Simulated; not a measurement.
H₄SeSiTe, SMILES `[SeH][SiH2][TeH]`. Charge 0, multiplicity 1. Te takes the def2 core potential.

```xyz
7

Se    1.775   -0.578    0.522
Si   -0.446   -0.324    0.084
Te   -1.068    2.036    0.551
H     1.846   -1.877   -0.168
H    -0.725   -0.711   -1.321
H    -1.303   -1.124    0.996
H    -0.079    2.578   -0.664
```

List the harmonic frequencies (cm⁻¹, unscaled) at PBE0-D4/def2-TZVP. (An estimate is asked.)

The calculation gave: 78, 123, 189, 323, 416, 422, 579, 629, 684, 791, 933, 2155, 2222, 2234, 2422.

Is this a minimum?

Yes, all 15 modes are real.

Give the ideal-gas thermochemistry at 298.15 K and 1 bar (rigid rotor, harmonic oscillator; point group C1, symmetry number 1).

Zero-point energy 84.9 kJ/mol; H(298) − E = 104.3 kJ/mol; entropy 356.2 J/(mol·K), of which translation 177.1, rotation 121.1, vibration 58.0; G(298) − E = -1.9 kJ/mol. Modes under 100 cm⁻¹ are hindered rotations or soft bends, so the harmonic entropy is rough.

And at 400, 500, 600, 800 and 1000 K?


| T (K) | H − E (kJ/mol) | S (J/mol/K) | G − E (kJ/mol) |
| --- | --- | --- | --- |
| 400 | 114.3 | 385.2 | -39.7 |
| 500 | 125.2 | 409.3 | -79.5 |
| 600 | 136.7 | 430.2 | -121.5 |
| 800 | 161.3 | 465.6 | -211.2 |
| 1000 | 187.6 | 495.0 | -307.3 |

Wall times of runs on this molecule (7 atoms): PBE0-D4/def2-TZVP relaxation, 16 s; PBE0-D4/def2-TZVP vibrational analysis, 45 s. They ran on 4 threads of Intel Xeon 6975P-C. The hosts were shared, so the times are rough. The program was a development build.
